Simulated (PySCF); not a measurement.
Cost against size for one kind of job: TDDFT wB97X-D/def2-SVPD, vertical, gas phase, core orbitals frozen in the response (PySCF 2.14.0, density-fitted response routines); work: 10 singlets by full TDDFT, 4 Tamm–Dancoff triplets, polarisability, ΔSCF ions. Hardware: Arm Neoverse V1, one thread, on a shared host. Other jobs ran on the host; a repeat could differ by tens of per cent or more.

| species (SMILES) | atoms | electrons | basis functions | SCF cycles | wall time |
| --- | --- | --- | --- | --- | --- |
| C=N[SiH2]P | 10 | 48 | 136 | 13 | 44 s |
| C#CCC(=C)C(=C)CC#N | 19 | 70 | 272 | 14 | 9.9 min |
| C#C/C(C#N)=C/CC(=C)C | 19 | 70 | 272 | 14 | ? |
| C#C/C(C#N)=C\CC(=C)C | 19 | 70 | 272 | 14 | 7.3 min |
| C=CC(=C)c1ccncc1 | 19 | 70 | 272 | 15 | 6.9 min |

**Question.** Estimate the withheld figures.

**Answer.** `C#C/C(C#N)=C/CC(=C)C`: 7.5 min.

**Question.** With all rows, how does the wall time grow with the number of basis functions N?

**Answer.** A straight line through log(time) against log(N) has slope 3.4 between N = 136 and 272, and the rows scatter about it by a factor of about 1.2 (standard error of the fit). This is a fit to these rows, whose iteration counts differ, not the method's formal scaling.

**Question.** Which species took longest, and how many times the shortest run?

**Answer.** `C#CCC(=C)C(=C)CC#N`, at 9.9 min: about 14 times the shortest (44 s).
